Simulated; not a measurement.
Calculated with an electronic-structure code (gas phase, PBE0-D4/def2-TZVP geometries, no zero-point term in ΔE). CBS: MP2 limit from def2 TZ/QZ plus the TZ coupled-cluster correction, frozen cores. This one scheme is used for every species. def2 core potentials past Kr. For Cd outer-core shells are correlated without core-valence functions, which leaves a few kJ/mol of doubt a bond. Each species was taken in one conformer, which may not be the lowest.

`[SH][Cd][Cl]` + `CNC` → `C[N](C)[Cd][SH]` + HCl  (ligand exchange at a Cd–Cl bond)

| level | ΔE (kJ/mol) |
| --- | --- |
| CCSD(T)/def2-TZVPP | 134.7 |
| SCS-MP2/def2-QZVPP | 141.2 |

Problem. What does CCSD(T)/CBS give? (Best estimate.)

Solution. The program gave: +145.0 kJ/mol. The listed levels differ from it by -10.3, -3.8 kJ/mol.

Largest T1 diagnostic among the species: 0.014.

In def2-TZVPP, CCSD(T) changes the Hartree–Fock value by −53.8 kJ/mol (the triples alone add −7.5 kJ/mol) and MP2 changes it by −59.1 kJ/mol. From PBE to PBE0 (25 % exact exchange), in def2-TZVPP and without D4, ΔE moves by +12.5 kJ/mol.

CCSD(T)/CBS has its own doubt, a few kJ/mol and more with outer-core shells, so smaller differences from it don't rank the levels.

Wall-clock times of runs on species here (2 to 10 atoms): CCSD(T)/def2-QZVPP single point, 0.95 s; PBE0-D4/def2-TZVP vibrational analysis (3 runs), 1.5 to 67 s each. They ran on 2 threads (processor not recorded). The program was a development build.
